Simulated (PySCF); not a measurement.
F2H5NSi2, SMILES F[SiH](F)N[SiH3]. Atoms are numbered in the order given.

```xyz
10

Si     2.0747    -0.0835     0.8805
N      0.6465    -0.5316    -0.0371
Si    -0.8390     0.3042    -0.1756
F     -1.1591     0.6806    -1.7183
F     -2.0792    -0.6428     0.2588
H      2.4131    -1.1196     1.8941
H      1.7601     1.1994     1.5591
H      3.2562     0.0941    -0.0072
H      0.7132    -1.4058    -0.5627
H     -0.8242     1.5232     0.6430
```

Geometry optimised at TPSSh-D3(BJ)/def2-SVP. The structure was generated by enumeration, and PubChem lists no compound with its InChIKey, so it may never have been made. One conformer was computed; it need not be the lowest.

These are CAM-B3LYP/def2-TZVP run with PySCF values and carry that method's errors.

ESP charges are fitted to the potential on shells at 1.4 to 2.0 van der Waals radii. Atomic charges (e):

| atom | IAO | Löwdin | Mulliken | meta-Löwdin | ESP fit |
|---|---|---|---|---|---|
| Si1 | 0.81 | … | 0.31 | 0.65 | 0.38 |
| N2 | -0.97 | -0.21 | -0.51 | -0.82 | -0.74 |
| Si3 | 1.56 | -0.01 | 0.78 | 1.39 | 0.85 |
| F4 | -0.54 | … | -0.32 | -0.51 | -0.30 |
| F5 | -0.54 | … | -0.32 | -0.50 | -0.30 |
| H6 | -0.15 | … | -0.05 | -0.11 | -0.07 |
| H7 | -0.13 | … | -0.04 | -0.10 | -0.06 |
| H8 | -0.15 | … | -0.05 | -0.11 | -0.07 |
| H9 | 0.28 | 0.19 | 0.23 | 0.25 | 0.40 |
| H10 | -0.17 | -0.04 | -0.05 | -0.13 | -0.08 |

**Question.** Some entries are withheld; supply them. (An estimate is asked for; the answer gives what the named calculation found.)

**Answer.** 
- Si1, Löwdin: 0.21
- F4, Löwdin: 0.00
- F5, Löwdin: 0.00
- H6, Löwdin: -0.05
- H7, Löwdin: -0.04
- H8, Löwdin: -0.05

Computed Mayer and Wiberg (Löwdin basis) orders of the bonds:
| bond | Mayer | Wiberg |
|---|---|---|
| Si1–N2 | 1.05 | 1.38 |
| N2–Si3 | 1.18 | 1.46 |
| Si3–F4 | 1.10 | 1.70 |
| Si3–F5 | 1.10 | 1.70 |
| Si1–H6 | 0.96 | 0.97 |
| Si1–H7 | 0.96 | 0.95 |
| Si1–H8 | 0.96 | 0.97 |
| N2–H9 | 0.89 | 0.87 |
| Si3–H10 | 0.96 | 0.91 |
